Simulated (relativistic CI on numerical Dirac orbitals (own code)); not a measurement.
**Calculated levels, Ac LXX**

These numbers are calculated, not measured: Dirac-Coulomb-Breit CI, separate exchange-only KLI orbitals for each configuration, model QED, unscaled Slater integrals (own radial code, finite nucleus).

Configuration list (outside the closed core [Ne]): 3s²3p⁶3d², 3s²3p⁵3d³, 3s3p⁶3d³, 3s²3p⁶3d4s, 3s²3p⁶3d4p, 3s²3p⁶3d4d, 3s²3p⁵3d²4s, 3s²3p⁶3d4f, 3s²3p⁵3d²4p, 3s²3p⁵3d²4d, 3s²3p⁶4s², 3p⁶3d⁴, 3p⁵3d⁵, 3p⁵3d⁴4s. Double excitations out of closed p, d and f shells are left out; levels of such configurations are missing from the list, as are those of other unlisted configurations, and high levels can miss mixing partners. These lack a partner that the ground configuration has and come out too high: 3s²3p⁵3d²4p, 3s²3p⁵3d²4d.

The lowest level is 3s²3p⁶3d² ³F2, with 71 % of that term; Hund's rules for 3s²3p⁶3d² give ³F with J = 2, in agreement.

| No. | Configuration | Term | J | E (10³ cm⁻¹) | % | Next component (%) | Lifetime (s) | jj configuration (%) |
| --- | --- | --- | --- | --- | --- | --- | --- | --- |
| 1 | 3s²3p⁶3d² | ³F | 2 | 0.0 | 71 | 25 ¹D |  | 3d3/2^2 (100) |
| 2 | 3s²3p⁶3d² | ³P | 0 | 256.5 | 66 | 34 ¹S | 2.79e-02 | 3d3/2^2 (100) |
| 3 | 3s²3p⁶3d² | ³F | 3 | 1411.7 | 100 |  | 2.00e-08 | 3d3/2 3d5/2 (100) |
| 4 | 3s²3p⁶3d² | ³P | 2 | 1520.2 | 50 | 27 ¹D | 4.29e-08 | 3d3/2 3d5/2 (100) |
| 5 | 3s²3p⁶3d² | ¹G | 4 | 1554.5 | 75 | 25 ³F | 3.73e-05 | 3d3/2 3d5/2 (100) |
| 6 | 3s²3p⁶3d² | ³P | 1 | 1577.4 | 100 |  | 3.33e-08 | 3d3/2 3d5/2 (100) |
| 7 | 3s²3p⁵3d³ | ³D° | 2 | 2822.4 | 28 | 17 ⁵F° | 5.47e-11 | 3p3/2^3 3d3/2^3 (99) |
| 8 | 3s²3p⁵3d³ | ⁵D° | 1 | 2890.6 | 24 | 23 ³P° | 3.39e-11 | 3p3/2^3 3d3/2^3 (97) |
| 9 | 3s²3p⁶3d² | ³F | 4 | 2905.2 | 75 | 25 ¹G | 1.54e-08 | 3d5/2^2 (100) |
| 10 | 3s²3p⁵3d³ | ³P° | 0 | 2920.7 | 49 | 43 ⁵D° | 2.36e-08 | 3p3/2^3 3d3/2^3 (99) |
| 11 | 3s²3p⁵3d³ | ³F° | 3 | 2926.2 | 25 | 19 ³G° | 1.23e-10 | 3p3/2^3 3d3/2^3 (99) |
| 12 | 3s²3p⁶3d² | ¹D | 2 | 2999.9 | 47 | 46 ³P | 1.49e-08 | 3d5/2^2 (100) |
| 13 | 3s²3p⁶3d² | ¹S | 0 | 3254.3 | 66 | 34 ³P | 1.16e-08 | 3d5/2^2 (100) |
| 14 | 3s²3p⁵3d³ | ⁵F° | 3 | 4134.3 | 38 | 22 ³D° | 7.50e-11 | 3p3/2^3 3d3/2^2 3d5/2 (99) |
| 15 | 3s²3p⁵3d³ | ⁵G° | 4 | 4192.3 | 34 | 22 ³F° | 1.40e-10 | 3p3/2^3 3d3/2^2 3d5/2 (99) |
| 16 | 3s²3p⁵3d³ | ⁵S° | 2 | 4210.5 | 24 | 23 ³P° | 6.72e-11 | 3p3/2^3 3d3/2^2 3d5/2 (99) |
| 17 | 3s²3p⁵3d³ | ⁵D° | 2 | 4248.9 | 41 | 27 ³F° | 2.53e-11 | 3p3/2^3 3d3/2^2 3d5/2 (98) |
| 18 | 3s²3p⁵3d³ | ⁵D° | 1 | 4261.4 | 40 | 34 ³D° | 3.40e-11 | 3p3/2^3 3d3/2^2 3d5/2 (99) |
| 19 | 3s²3p⁵3d³ | ³H° | 6 | 4268.6 | 42 | 26 ³I° | 2.96e-02 | 3p3/2^3 3d3/2^2 3d5/2 (100) |
| 20 | 3s²3p⁵3d³ | ³G° | 5 | 4273.1 | 33 | 33 ³H° | 5.81e-11 | 3p3/2^3 3d3/2^2 3d5/2 (99) |
| 21 | 3s²3p⁵3d³ | ³G° | 3 | 4287.5 | 42 | 20 ³F° | 6.47e-11 | 3p3/2^3 3d3/2^2 3d5/2 (99) |
| 22 | 3s²3p⁵3d³ | ⁵D° | 0 | 4288.2 | 40 | 39 ³P° | 6.55e-11 | 3p3/2^3 3d3/2^2 3d5/2 (98) |
| 23 | 3s²3p⁵3d³ | ³F° | 4 | 4293.6 | 28 | 23 ³H° | 5.56e-11 | 3p3/2^3 3d3/2^2 3d5/2 (99) |
| 24 | 3s²3p⁵3d³ | ³G° | 4 | 4357.2 | 36 | 22 ³F° | 1.75e-10 | 3p3/2^3 3d3/2^2 3d5/2 (99) |
| 25 | 3s²3p⁵3d³ | ³D° | 2 | 4379.0 | 33 | 23 ⁵D° | 6.82e-11 | 3p3/2^3 3d3/2^2 3d5/2 (99) |
| 26 | 3s²3p⁵3d³ | ³S° | 1 | 4389.3 | 32 | 25 ³P° | 2.35e-11 | 3p3/2^3 3d3/2^2 3d5/2 (99) |
| 27 | 3s²3p⁵3d³ | ³G° | 3 | 4394.6 | 26 | 24 ³F° | 3.87e-11 | 3p3/2^3 3d3/2^2 3d5/2 (98) |
| 28 | 3s²3p⁵3d³ | ¹H° | 5 | 4436.5 | 32 | 31 ³G° | 1.58e-10 | 3p3/2^3 3d3/2^2 3d5/2 (99) |
| 29 | 3s²3p⁵3d³ | ³F° | 4 | 4577.9 | 45 | 21 ⁵D° | 1.64e-10 | 3p3/2^3 3d3/2^2 3d5/2 (98) |
| 30 | 3s²3p⁵3d³ | ³P° | 2 | 4620.4 | 28 | 22 ³D° | 3.44e-12 | 3p3/2^3 3d3/2^2 3d5/2 (98) |
| 31 | 3s²3p⁵3d³ | ³D° | 1 | 4704.1 | 45 | 16 ⁵F° | 4.10e-13 | 3p3/2^3 3d3/2^2 3d5/2 (98) |
| 32 | 3s²3p⁵3d³ | ³G° | 3 | 4706.4 | 41 | 26 ¹F° | 5.24e-13 | 3p3/2^3 3d3/2^2 3d5/2 (98) |
| 33 | 3s²3p⁵3d³ | ³F° | 2 | 4731.2 | 48 | 22 ¹D° | 4.00e-13 | 3p3/2^3 3d3/2^2 3d5/2 (99) |
| 34 | 3s²3p⁵3d³ | ³D° | 3 | 4742.3 | 32 | 26 ³G° | 1.01e-12 | 3p3/2^3 3d3/2^2 3d5/2 (99) |
| 35 | 3s²3p⁵3d³ | ³D° | 1 | 5008.5 | 38 | 31 ¹P° | 3.20e-13 | 3p3/2^3 3d3/2^2 3d5/2 (98) |
| 36 | 3s²3p⁵3d³ | ⁵F° | 4 | 5566.6 | 33 | 23 ⁵D° | 2.23e-10 | 3p3/2^3 3d3/2 3d5/2^2 (99) |
| 37 | 3s²3p⁵3d³ | ⁵G° | 5 | 5609.9 | 48 | 20 ⁵F° | 4.30e-11 | 3p3/2^3 3d3/2 3d5/2^2 (99) |
| 38 | 3s²3p⁵3d³ | ³D° | 2 | 5641.0 | 31 | 29 ³F° | 1.01e-10 | 3p3/2^3 3d3/2 3d5/2^2 (100) |
| 39 | 3s²3p⁵3d³ | ⁵G° | 6 | 5646.3 | 48 | 23 ³I° | 2.06e-08 | 3p3/2^3 3d3/2 3d5/2^2 (99) |
| 40 | 3s²3p⁵3d³ | ³I° | 7 | 5713.5 | 100 |  | 5.57e-08 | 3p3/2^3 3d3/2 3d5/2^2 (100) |
| 41 | 3s²3p⁵3d³ | ³G° | 5 | 5729.2 | 36 | 30 ³H° | 5.88e-11 | 3p3/2^3 3d3/2 3d5/2^2 (99) |
| 42 | 3s²3p⁵3d³ | ³G° | 3 | 5729.6 | 24 | 21 ¹F° | 7.36e-12 | 3p3/2^3 3d3/2 3d5/2^2 (99) |
| 43 | 3s²3p⁵3d³ | ³F° | 4 | 5739.0 | 29 | 26 ³G° | 2.15e-11 | 3p3/2^3 3d3/2 3d5/2^2 (99) |
| 44 | 3s²3p⁵3d³ | ³P° | 1 | 5740.9 | 61 | 20 ⁵D° | 3.28e-11 | 3p3/2^3 3d3/2 3d5/2^2 (99) |
| 45 | 3s²3p⁵3d³ | ³D° | 2 | 5745.9 | 32 | 15 ⁵P° | 5.66e-12 | 3p3/2^3 3d3/2 3d5/2^2 (99) |

Energies count from the lowest computed level; ° marks odd parity; lifetimes are radiative, by E1, M1, E2, M2, E3 decay to levels of this space only. Filled j subshells are mostly left out of the jj labels.

The mean weight of the leading LS term, summed over parents, in these 45 levels is 45 %, and that of the leading jj configuration (from the same eigenvectors) 99 %, so jj coupling describes them better and the LS labels are nominal.

At this charge energies of transitions that change n are usually good to better than 1 %, and those within a shell (Δn = 0) to a few per cent.

LS names give the leading component of a level, which can be under half, so a name can repeat, a term be missing and a line seem to break the LS rules.

Time and hardware: the run behind this took 1.1 s on one thread of Arm Neoverse V1. The host was shared with other jobs.
